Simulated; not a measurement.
At+, configuration [Hg] 6p4.

Calculated with a radial shooting solver on a logarithmic mesh with Libxc functionals: Dirac Kohn-Sham, PBE, spin-unpolarised, spherical densities, finite nucleus; open shells fill j = l - 1/2 first; Fermi nuclear charge, rms radius 5.5391 fm.

Energy parts (eV):
| part | energy |
|---|---|
| total | -623663.75 |
| kinetic | 735266.08 |
| electron-nucleus | -1585252.71 |
| Hartree | 237624.54 |
| exchange-correlation | -11301.66 |

Orbitals (lengths in bohr, moments of r in powers of bohr; r(max) is where P^2 peaks):
orbital,occ.,eigenvalue (eV),<r>,r(max)
1s1/2,2,-95679.61,0.01529,0.009301
2s1/2,2,-17337.50,0.06359,0.05456
2p1/2,2,-16682.18,0.05196,0.03964
2p3/2,4,-14082.49,0.06126,0.04771
3s1/2,2,-4235.831,0.1653,0.1536
3p1/2,2,-3936.923,0.1559,0.1428
3p3/2,4,-3350.889,0.1728,0.1590
3d3/2,4,-2860.994,0.1498,0.1231
3d5/2,6,-2737.745,0.1548,0.1275
4s1/2,2,-1003.838,0.3632,0.3440
4p1/2,2,-872.2837,0.3632,0.3409
4p3/2,4,-725.9408,0.3983,0.3733
4d3/2,4,-511.9101,0.4000,0.3632
4d5/2,6,-484.6158,0.4110,0.3729
4f5/2,6,-205.7417,0.4149,0.3254
4f7/2,8,-199.2477,0.4208,0.3298
5s1/2,2,-194.0055,0.7896,0.7374
5p1/2,2,-146.9638,0.8349,0.7677
5p3/2,4,-117.1681,0.9205,0.8421
5d3/2,4,-50.1637,1.102,0.9500
5d5/2,6,-46.2473,1.139,0.9779
6s1/2,2,-27.3380,1.930,1.710
6p1/2,2,-16.6165,2.280,1.956
6p3/2,2,-13.3033,2.580,2.203

The highest occupied level is 6p3/2 at -13.303 eV. For comparison, the ionisation energy in NIST's Atomic Spectra Database is 17.88 eV (semi-empirical). In exact Kohn-Sham theory the highest level is minus the ionisation energy, but local and semilocal functionals leave it too shallow, through self-interaction and a potential that decays too fast; potentials with the right tail come closer. Summed over all electrons, <r^2> = 63.27 bohr^2, which gives a Langevin (diamagnetic) susceptibility term of -50.1 x 10^-6 cm^3/mol. The electron density at the nucleus is 3.504e+06 e/bohr^3. The density falls to 0.001 e/bohr^3 at r = 4.30 bohr.

Beside tabulated values, note that spin-unpolarised runs miss the spin-polarisation part of the exchange energy of open shells.

The run behind this took 0.18 s of wall time on one thread (processor not recorded).
